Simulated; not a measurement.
Values are calculated unless marked as measured or tabulated.
Am IV, 92 electrons, occupied as [Hg] 5f7 6p5 (not the ground configuration). Code: a radial shooting solver on a logarithmic mesh with Libxc functionals. Model: scalar-relativistic Kohn-Sham, r2SCAN, spin-polarised, spherical densities, finite nucleus; open shells are filled with parallel spins first (spin-orbit coupling, left out, can overturn this in heavy ions); meta-GGA in the generalised Kohn-Sham scheme; Fermi nuclear charge, rms radius 5.9048 fm.

Normalised radial functions P(r) = r R(r), r in bohr:

r	6p down
0.0006116	0.0011
0.0009496	0.0022
0.001474	0.0045
0.002289	0.0089
0.003555	0.0176
0.005519	0.0338
0.00857	0.0620
0.01331	0.1046
0.02066	0.1512
0.03208	0.1598
0.04981	0.0583
0.07734	-0.1495
0.1201	-0.2029
0.1865	0.1377
0.2895	0.2791
0.4496	-0.2905
0.698	-0.3282
1.084	0.5638
1.683	0.8817
2.613	0.4169
4.057	0.0641

6p down: eigenvalue -45.789 eV, 4 radial nodes at r = 0.0570, 0.162, 0.370, 0.834 bohr, <r> = 1.72 bohr, 90 % of the charge inside 2.47 bohr.

Time and hardware: the run behind this took 0.3 s of wall time on one thread (processor not recorded).
